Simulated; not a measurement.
Cost against result

Saddle point of C2H7BO2, singlet (C₂H₇BO₂ ([CH3][O][B]([CH3])[OH]) → CH₃BO ([CH3][B][O]) + CH₄O ([CH3][OH]); bonds formed: O2–H5; bonds broken: B1–O2, O4–H5), PBE0-D4/def2-TZVP structure:

B1  (-0.919, 0.404, 0.210)
O2  (-0.059, 0.145, -1.088)
C3  (1.362, 0.065, -1.039)
O4  (-1.432, 1.539, -0.109)
H5  (-0.557, 1.151, -1.147)
C6  (-0.899, -0.651, 1.352)
H7  (1.641, -0.882, -0.577)
H8  (1.749, 0.096, -2.056)
H9  (1.781, 0.893, -0.459)
H10  (0.107, -0.769, 1.768)
H11  (-1.207, -1.633, 0.983)
H12  (-1.567, -0.358, 2.162)
(Å)

Barriers are electronic and count from the start structure reached by relaxing down the imaginary mode.

Basis: as named in each row; cores frozen in the correlated methods. B3LYP uses VWN-RPA correlation. Extrapolation: Hartree–Fock as exp(−7.88 √X), correlation as X^−2.97.

Times are rough, for one single point on 4 threads of a shared host (Arm Neoverse V1).

The estimate by CCSD(T) at an estimated basis limit (MP2 extrapolated from triple and quadruple zeta, plus CCSD(T) − MP2 in triple zeta) is 2.214 eV.

```json
{"method": "HF", "basis": "STO-3G", "time (s)": "under 1", "barrier (eV)": "3.239", "method less estimate": "1.025"}
{"method": "PBE-D4", "basis": "STO-3G", "time (s)": "under 1", "barrier (eV)": "1.618", "method less estimate": "-0.597"}
{"method": "SPW92", "basis": "def2-SVP", "time (s)": "under 1", "barrier (eV)": "1.843", "method less estimate": "-0.371"}
{"method": "B3LYP-D4", "basis": "6-31G", "time (s)": "under 1", "barrier (eV)": "2.171", "method less estimate": "-0.043"}
{"method": "PBE-D4", "basis": "def2-SVP", "time (s)": "under 1", "barrier (eV)": "1.909", "method less estimate": "-0.306"}
{"method": "PBE0-D4", "basis": "def2-SVP", "time (s)": "under 1", "barrier (eV)": "2.132", "method less estimate": "-0.082"}
{"method": "SPW92", "basis": "def2-TZVPP", "time (s)": "1", "barrier (eV)": "1.881", "method less estimate": "-0.334"}
{"method": "PBE-D4", "basis": "def2-TZVPP", "time (s)": "2", "barrier (eV)": "1.941", "method less estimate": "-0.273"}
{"method": "BLYP-D4", "basis": "def2-TZVPP", "time (s)": "2", "barrier (eV)": "2.006", "method less estimate": "-0.208"}
{"method": "B3LYP-D4", "basis": "def2-TZVPP", "time (s)": "2", "barrier (eV)": "2.172", "method less estimate": "-0.042"}
{"method": "BHLYP-D4", "basis": "def2-TZVPP", "time (s)": "2", "barrier (eV)": "2.412", "method less estimate": "0.198"}
{"method": "CAM-B3LYP-D4", "basis": "def2-TZVPP", "time (s)": "3", "barrier (eV)": "2.216", "method less estimate": "0.002"}
{"method": "PBE0-D4", "basis": "def2-TZVPP", "time (s)": "3", "barrier (eV)": "2.153", "method less estimate": "-0.061"}
{"method": "wB97M-V", "basis": "def2-SVP", "time (s)": "4", "barrier (eV)": "2.156", "method less estimate": "-0.059"}
{"method": "r2SCAN-D4", "basis": "def2-TZVPP", "time (s)": "4", "barrier (eV)": "2.107", "method less estimate": "-0.107"}
{"method": "r2SCAN0-D4", "basis": "def2-TZVPP", "time (s)": "4", "barrier (eV)": "2.250", "method less estimate": "0.036"}
{"method": "CCSD(T)", "basis": "def2-SVP", "time (s)": "6", "barrier (eV)": "2.208", "method less estimate": "-0.007"}
{"method": "RPA on PBE", "basis": "def2-TZVPP", "time (s)": "6", "barrier (eV)": "2.141", "method less estimate": "-0.074"}
{"method": "B2PLYP", "basis": "def2-TZVPP", "time (s)": "7", "barrier (eV)": "2.163", "method less estimate": "-0.051"}
{"method": "PBE-QIDH", "basis": "def2-TZVPP", "time (s)": "7", "barrier (eV)": "2.232", "method less estimate": "0.018"}
{"method": "wB97X-V", "basis": "def2-TZVPP", "time (s)": "8", "barrier (eV)": "2.214", "method less estimate": "-0.001"}
{"method": "wB97M-V", "basis": "def2-TZVPP", "time (s)": "8", "barrier (eV)": "2.184", "method less estimate": "-0.030"}
{"method": "B97M-V", "basis": "def2-TZVPP", "time (s)": "10", "barrier (eV)": "2.265", "method less estimate": "0.051"}
{"method": "MP2", "basis": "def2-QZVPP", "time (s)": "26", "barrier (eV)": "2.133", "method less estimate": "-0.081"}
{"method": "CCSD(T)", "basis": "def2-TZVPP", "time (s)": "180", "barrier (eV)": "2.197", "method less estimate": "-0.017"}
```

All methods are single points on the PBE0-D4 structures.

T1 diagnostic: at most 0.015.

Labels in which every atom is bracketed show which atoms are joined, not bond orders.
